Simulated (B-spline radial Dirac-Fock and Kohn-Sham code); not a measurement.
**Magnetic form factor of the 4f shell of U³⁹⁺**

System: the U³⁹⁺ ion in the configuration [Kr] 4d10 4f7.

Model: Dirac-Fock densities. Program: an atomic code on a B-spline grid. ⟨j_K⟩ is the integral of the 4f radial density with the spherical Bessel function j_K(4πsr), s = sin θ/λ.

Hund's rules give S = 7/2, L = 0, J = 7/2 for 4f7, so g = 2.000, and the dipole approximation is F = ⟨j0⟩ + C₂⟨j2⟩ with C₂ = (2 − g)/g = 0.000.

```tsv
s (Å⁻¹)	⟨j0⟩	⟨j2⟩	⟨j4⟩	⟨j6⟩	F (dipole)
0	1.0000	0.0000	0.0000	0.0000	1.0000
0.05	0.9979	0.0008	0.0000	0.0000	0.9979
0.06	0.9970	0.0012	0.0000	0.0000	0.9970
0.08	0.9947	0.0021	0.0000	0.0000	0.9947
0.09	0.9933	0.0027	0.0000	0.0000	0.9933
0.12	0.9881	0.0048	0.0000	0.0000	0.9881
0.15	0.9814	0.0074	0.0000	0.0000	0.9814
0.19	0.9703	0.0118	0.0001	0.0000	0.9703
0.23	0.9568	0.0171	0.0001	0.0000	0.9568
0.29	0.9322	0.0267	0.0003	0.0000	0.9322
0.36	0.8974	0.0401	0.0007	0.0000	0.8974
0.45	0.8442	0.0602	0.0016	0.0000	0.8442
0.57	0.7616	0.0901	0.0038	0.0001	0.7616
0.71	0.6542	0.1265	0.0083	0.0003	0.6542
0.89	0.5105	0.1699	0.0177	0.0012	0.5105
1.11	0.3450	0.2092	0.0345	0.0035	0.3450
1.39	0.1746	0.2298	0.0609	0.0096	0.1746
```

Radial moments of the shell: ⟨r²⟩ = 0.1131, ⟨r⁴⟩ = 0.02062, ⟨r⁶⟩ = 0.005551 in powers of bohr.

Values without a named source are computed, but for edge energies of neutral atoms, which are taken from tables.
